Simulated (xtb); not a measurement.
xtb input (GFN1-xTB):

```bash
xtb mol.xyz --gfn 1 --opt tight --chrg 0 --uhf 2
```
mol.xyz:
```
3

Ge    -0.00516926     0.00502527     0.57294344
Cl     1.21986904     1.42802193    -0.54084538
Cl    -1.21013866    -1.43748127    -0.53763638
```

Output:

```
-----------------------------------------------------------
     |                   =====================                   |
     |                           x T B                           |
     |                   =====================                   |
     |                         S. Grimme                         |
     |          Mulliken Center for Theoretical Chemistry        |
     |                    University of Bonn                     |
      -----------------------------------------------------------

   xtb is free software: you can redistribute it and/or modify it under
   the terms of the GNU Lesser General Public License as published by
   the Free Software Foundation, either version 3 of the License, or
   (at your option) any later version.

   xtb is distributed in the hope that it will be useful,
   but WITHOUT ANY WARRANTY; without even the implied warranty of
   MERCHANTABILITY or FITNESS FOR A PARTICULAR PURPOSE.  See the
   GNU Lesser General Public License for more details.

   Cite this work as:
   * C. Bannwarth, E. Caldeweyher, S. Ehlert, A. Hansen, P. Pracht,
     J. Seibert, S. Spicher, S. Grimme, WIREs Comput. Mol. Sci., 2020, 11,
     e01493. DOI: 10.1002/wcms.1493

   for GFN2-xTB:
   * C. Bannwarth, S. Ehlert and S. Grimme., J. Chem. Theory Comput., 2019,
     15, 1652-1671. DOI: 10.1021/acs.jctc.8b01176
   for GFN1-xTB:
   * S. Grimme, C. Bannwarth, P. Shushkov, J. Chem. Theory Comput., 2017,
     13, 1989-2009. DOI: 10.1021/acs.jctc.7b00118
   for GFN0-xTB:
   * P. Pracht, E. Caldeweyher, S. Ehlert, S. Grimme, ChemRxiv, 2019, preprint.
     DOI: 10.26434/chemrxiv.8326202.v1
   for GFN-FF:
   * S. Spicher and S. Grimme, Angew. Chem. Int. Ed., 2020, 59, 15665-15673.
     DOI: 10.1002/anie.202004239

   for ALPB and GBSA implicit solvation:
   * S. Ehlert, M. Stahn, S. Spicher, S. Grimme, J. Chem. Theory Comput.,
     2021, 17, 4250-4261. DOI: 10.1021/acs.jctc.1c00471

   for ddCOSMO and CPCM-X implicit solvation:
   * M. Stahn, S. Ehlert, S. Grimme, J. Phys. Chem. A,
     2023, XX, XXXX-XXXX. DOI: 10.1021/acs.jpca.3c04382

   for DFT-D4:
   * E. Caldeweyher, C. Bannwarth and S. Grimme, J. Chem. Phys., 2017,
     147, 034112. DOI: 10.1063/1.4993215
   * E. Caldeweyher, S. Ehlert, A. Hansen, H. Neugebauer, S. Spicher,
     C. Bannwarth and S. Grimme, J. Chem. Phys., 2019, 150, 154122.
     DOI: 10.1063/1.5090222
   * E. Caldeweyher, J.-M. Mewes, S. Ehlert and S. Grimme, Phys. Chem. Chem. Phys.
     2020, 22, 8499-8512. DOI: 10.1039/D0CP00502A

   for sTDA-xTB:
   * S. Grimme and C. Bannwarth, J. Chem. Phys., 2016, 145, 054103.
     DOI: 10.1063/1.4959605

   in the mass-spec context:
   * V. Asgeirsson, C. Bauer and S. Grimme, Chem. Sci., 2017, 8, 4879.
[...]
 iterations                     ...        0 min,  0.001 sec (  8.057%)
 molecular gradient             ...        0 min,  0.003 sec ( 27.794%)
 printout                       ...        0 min,  0.004 sec ( 41.851%)

         :::::::::::::::::::::::::::::::::::::::::::::::::::::
         ::                     SUMMARY                     ::
         :::::::::::::::::::::::::::::::::::::::::::::::::::::
         :: total energy             -10.142201414356 Eh    ::
         :: gradient norm              0.000286875000 Eh/a0 ::
         :: HOMO-LUMO gap              2.924407061157 eV    ::
         ::.................................................::
         :: SCC energy               -10.150149458650 Eh    ::
         :: -> electrostatic           0.003401216594 Eh    ::
         :: repulsion energy           0.009064483732 Eh    ::
         :: dispersion energy         -0.001116439438 Eh    ::
         :: halogen bond corr.         0.000000000000 Eh    ::
         :: add. restraining           0.000000000000 Eh    ::
         :: total charge              -0.000000000000 e     ::
         :::::::::::::::::::::::::::::::::::::::::::::::::::::

           -------------------------------------------------
          |                Property Printout                |
           -------------------------------------------------

    * Orbital Energies and Occupations

         #    Occupation            Energy/Eh            Energy/eV
      -------------------------------------------------------------
         1        2.0000           -0.9033464             -24.5813
         2        2.0000           -0.9032753             -24.5794
         3        2.0000           -0.5735742             -15.6077
         4        2.0000           -0.4983916             -13.5619
         5        2.0000           -0.4887092             -13.2985
         6        2.0000           -0.4843627             -13.1802
         7        2.0000           -0.4778358             -13.0026
         8        2.0000           -0.4667664             -12.7014
         9        1.0000           -0.4019654             -10.9380
        10        1.0000           -0.2883261              -7.8458 (HOMO)
        11                         -0.1808562              -4.9213 (LUMO)
        12                         -0.1493648              -4.0644
        13                         -0.1135792              -3.0906
        14                         -0.0953825              -2.5955
        15                         -0.0814864              -2.2174
        16                         -0.0415219              -1.1299
        17                         -0.0397447              -1.0815
        18                         -0.0392793              -1.0688
        19                         -0.0372710              -1.0142
        20                         -0.0359628              -0.9786
        21                         -0.0301304              -0.8199
       ...                                ...                  ...
        27                          0.1694642               4.6114
      -------------------------------------------------------------
                  HL-Gap            0.1074700 Eh            2.9244 eV
             Fermi-level           -0.3344785 Eh           -9.1016 eV

  Mulliken/CM5 charges         n(s)   n(p)   n(d)
     1Ge    0.18281  0.15791   1.492  1.842  0.483
     2Cl   -0.09140 -0.07896   1.947  5.136  0.008
     3Cl   -0.09140 -0.07896   1.947  5.136  0.008

Wiberg/Mayer (AO) data.
largest (>0.10) Wiberg bond orders for each atom

 ---------------------------------------------------------------------------
     #   Z sym  total        # sym  WBO       # sym  WBO       # sym  WBO
 ---------------------------------------------------------------------------
     1  32 Ge   2.613 --     3 Cl   1.307     2 Cl   1.307
     2  17 Cl   1.410 --     1 Ge   1.307     3 Cl   0.104
Note: The following floating-point exceptions are signalling: IEEE_UNDERFLOW_FLAG IEEE_DENORMAL
normal termination of xtb
     3  17 Cl   1.410 --     1 Ge   1.307     2 Cl   0.104
 ---------------------------------------------------------------------------

Topologies differ in total number of bonds
Writing topology from bond orders to xtbtopo.mol

 dipole moment from electron density (au)
     X       Y       Z
  -0.0071   0.0069   0.7880  total (Debye):    2.003

           -------------------------------------------------
          |                Geometry Summary                 |
           -------------------------------------------------

      molecular mass/u    :      143.5334253
   center of mass at/Å    :       -0.0004519       0.0004393       0.0500853
  moments of inertia/u·Å² :        0.5751590E+02   0.2174332E+03   0.2749491E+03
rotational constants/cm⁻¹ :        0.2930952E+00   0.7753015E-01   0.6131182E-01

 * 2 selected distances

     #   Z          #   Z                                           value/Å
     1  32 Ge       2  17 Cl                                      2.1609242 (max)
     1  32 Ge       3  17 Cl                                      2.1609242 (min)

 * 1 distinct bonds (by element types)

   Z      Z             #   av. dist./Å        max./Å        min./Å
  17 Cl  32 Ge          2     2.1609242     2.1609242     2.1609242

optimized geometry written to: xtbopt.xyz

           -------------------------------------------------
          | TOTAL ENERGY              -10.142201414356 Eh   |
          | GRADIENT NORM               0.000286875000 Eh/α |
          | HOMO-LUMO GAP               2.924407061157 eV   |
           -------------------------------------------------

------------------------------------------------------------------------
------------------------------------------------------------------------
 total:
 SCF:
 ANC optimizer:
```
